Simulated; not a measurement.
Reactions of C3H10SSi (`CCC[SiH2]S`).

Calculated with an electronic-structure code (gas phase, PBE0-D4/def2-TZVP geometries, no zero-point term in ΔE). CCSD(T)/CBS is the MP2 limit (def2-TZVPP, def2-QZVPP) plus CCSD(T) − MP2 in def2-TZVPP, frozen cores. This one scheme is used for every species. One conformer a species, not always the lowest.

(1) Order these by ΔE at CCSD(T)/CBS, lowest first. (An estimate is asked.)
A. `CCC[SiH2]S` + H₂O → `OC[SiH2]S` + `CC`
B. `CCC[SiH2]S` + H₂O → `OCC[SiH2]S` + CH₄
C. `CCC[SiH2]S` + `FC[SiH3]` → `FC([SiH3])[SiH2]S` + `CCC`
D. `CCC[SiH2]S` + CH₃OH → `CO[SiH2]S` + `CCC`
E. `CCC[SiH2]S` + H₂ → `CC[SiH2]S` + CH₄
F. `CCC[SiH2]S` + `O[SiH](F)F` → `F[SiH](F)O[SiH2]S` + `CCC`
G. `CCC[SiH2]S` + H₂O → `CCC[SiH2]O` + H₂S

Largest T1 diagnostic: 0.012, for `FC([SiH3])[SiH2]S`.

## Answers

(1) F (-114.9 kJ/mol), D (-97.1 kJ/mol), E (-64.6 kJ/mol), G (-22.5 kJ/mol), C (+4.8 kJ/mol), B (+36.1 kJ/mol), A (+70.3 kJ/mol).

Wall-clock times of runs on species here: PBE0-D4/def2-TZVP vibrational analysis (12 runs), 0.15 s to 2.6 min each. They ran on 2 to 4 threads of various AMD EPYC, Arm Neoverse and Intel Xeon processors (where recorded), plus one NVIDIA H100 GPU for one of the runs. Some shared hosts and GPUs; development build.
